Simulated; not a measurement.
Values are calculated unless marked as measured or tabulated.
The table gives one normalised radial function P(r) = r R(r) (large component) of Cf3+ in [Rn] 5f8 7p1 (r in bohr). Code: a radial shooting solver on a logarithmic mesh with Libxc functionals. Model: Dirac Kohn-Sham, PBE, spin-unpolarised, spherical densities, point nucleus; open shells fill j = l - 1/2 first.

| r | P |
|---|---|
| 0.002946 | 0.0047 |
| 0.004761 | 0.0105 |
| 0.007634 | 0.0219 |
| 0.01234 | 0.0418 |
| 0.01994 | 0.0667 |
| 0.03222 | 0.0744 |
| 0.05165 | 0.0223 |
| 0.08348 | -0.0828 |
| 0.1349 | -0.0657 |
| 0.2163 | 0.1221 |
| 0.3495 | 0.0257 |
| 0.5648 | -0.2090 |
| 0.9128 | 0.1472 |
| 1.463 | 0.2949 |
| 2.365 | -0.3119 |
| 3.822 | -0.6099 |
| 6.128 | -0.2118 |
| 9.903 | -0.0105 |

Which n and l does it have? It may be an empty orbital.

Answer. n = 7, l = 1: the number of nodes gives n - l - 1 = 5, the rise at small r points to l (this Dirac orbital starts as r^gamma with gamma = sqrt((l + 1)^2 - (Z/c)^2) = 1.87; the j = 3/2 orbital of l + 1 starts with the same power, but with a smaller coefficient, and then steepens), and the extent must fit the shell. The curve is that of 7p3/2; the two j differ most near the nucleus, where j = l - 1/2 has the larger amplitude, and in heavy atoms j = l - 1/2 is also the more compact. 7p3/2 (empty): eigenvalue -18.365 eV, 5 radial nodes at r = 0.0575, 0.161, 0.363, 0.791, 1.92 bohr, <r> = 3.75 bohr, 90 % of the charge inside 5.27 bohr.

Timing: the run behind this took 0.25 s of wall time on one thread (processor not recorded).
